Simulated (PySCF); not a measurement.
A mixed set of molecules.

All values: wB97X-D/def2-SVPD (PySCF) at PBE0-D3(BJ)/def2-SVP geometries, gas phase, one conformer each. Core orbitals are frozen in the response; Δα² is half the sum of the squared differences of the principal polarisabilities.

(1) Rank by dipole moment, highest first.
A. `[N:1]#[C:2][C@@H:3]1[CH2:4][SiH2:5][SiH2:6][C@H:7]1[F:8]` with C2–C3–C4–Si5 -70°, C3–C4–Si5–Si6 -26°, C4–Si5–Si6–C7 -1°, Si5–Si6–C7–F8 -88°
B. `[N:1]#[C:2][Si@@H:3]1[SiH2:4][CH2:5][CH2:6][C@H:7]1[F:8]` with C2–Si3–Si4–C5 -108°, Si3–Si4–C5–C6 25°, Si4–C5–C6–C7 -52°, C5–C6–C7–F8 -61°
C. AlCl2(CCH), `C#[C][Al]([Cl])[Cl]`
D. `[CH3:1]/[N:2]=[CH:3]\[c:4]1[cH:5][cH:6][n:7][cH:8][cH:9]1` with N2–C3–C4–C5 -42°
E. `[CH3:1][S:2][c:3]1[cH:4][s:5][c:6]2[cH:7][cH:8][nH:9][c:10]12` with C1–S2–C3–C4 -6°

(2) Rank by HOMO–LUMO gap, lowest first.
A. `[Cl][Al]([C]#C)[Cl]`
B. `CSc1csc2cc[nH]c12`
C. `N#C[C@@H]1C[SiH2][SiH2][C@H]1F`
D. `C/N=C\C1=CC=NC=C1`
E. `[SiH2]1[Si@@H](C#N)[C@H](F)CC1`

(3) Rank by HOMO energy, lowest first.
A. `CSc1csc2cc[nH]c12`
B. `C#[C][Al]([Cl])[Cl]`
C. `N#C[Si@@H]1[SiH2]CC[C@H]1F`
D. `C/N=C\c1ccncc1`

## Answers

(1) B (3.14 D), A (2.34 D), C (2.12 D), E (1.87 D), D (0.47 D).

(2) B (8.77 eV), D (9.10 eV), A (10.56 eV), E (10.70 eV), C (11.08 eV).

(3) B (-10.62 eV), C (-9.85 eV), D (-9.14 eV), A (-7.39 eV).

All values together:

```
                        SMILES    formula  μ (D)  HOMO (eV)  LUMO (eV)  α (Å³)  Δα (Å³)  electrons  α per electron (Å³)  ΔSCF removal energy (eV)
    N#C[Si@@H]1[SiH2]CC[C@H]1F  C4H8FNSi2   3.14      -9.85       0.85   15.25     3.09         76                0.201                         –
                C/N=C\c1ccncc1     C7H8N2   0.47      -9.14      -0.03   14.20     8.01         64                0.222                      9.27
           C#[C][Al]([Cl])[Cl]   C2HAlCl2   2.12     -10.62      -0.06   10.46     4.58         60                0.174                         –
             CSc1csc2cc[nH]c12    C7H7NS2   1.87      -7.39       1.37   18.95    11.51         88                0.215                         –
N#C[C@@H]1C[SiH2][SiH2][C@H]1F  C4H8FNSi2   2.34      -9.88       1.20   15.16     1.05         76                0.199                         –
```

Conformers: `[N:1]#[C:2][Si@@H:3]1[SiH2:4][CH2:5][CH2:6][C@H:7]1[F:8]` with C2–Si3–Si4–C5 -108°, Si3–Si4–C5–C6 25°, Si4–C5–C6–C7 -52°, C5–C6–C7–F8 -61°; `[CH3:1]/[N:2]=[CH:3]\[c:4]1[cH:5][cH:6][n:7][cH:8][cH:9]1` with N2–C3–C4–C5 -42°; `[CH3:1][S:2][c:3]1[cH:4][s:5][c:6]2[cH:7][cH:8][nH:9][c:10]12` with C1–S2–C3–C4 -6°; `[N:1]#[C:2][C@@H:3]1[CH2:4][SiH2:5][SiH2:6][C@H:7]1[F:8]` with C2–C3–C4–Si5 -70°, C3–C4–Si5–Si6 -26°, C4–Si5–Si6–C7 -1°, Si5–Si6–C7–F8 -88°.

A dash marks a removal energy that wasn't run or isn't settled.

Timing: 5 timed runs behind this (TDDFT wB97X-D/def2-SVPD; inputs of 6 to 17 atoms) needed 7.4 s to 4.2 min of wall time each (median 86 s), on one thread of Arm Neoverse V1 (where recorded). Some hosts were shared, so the times are rough.
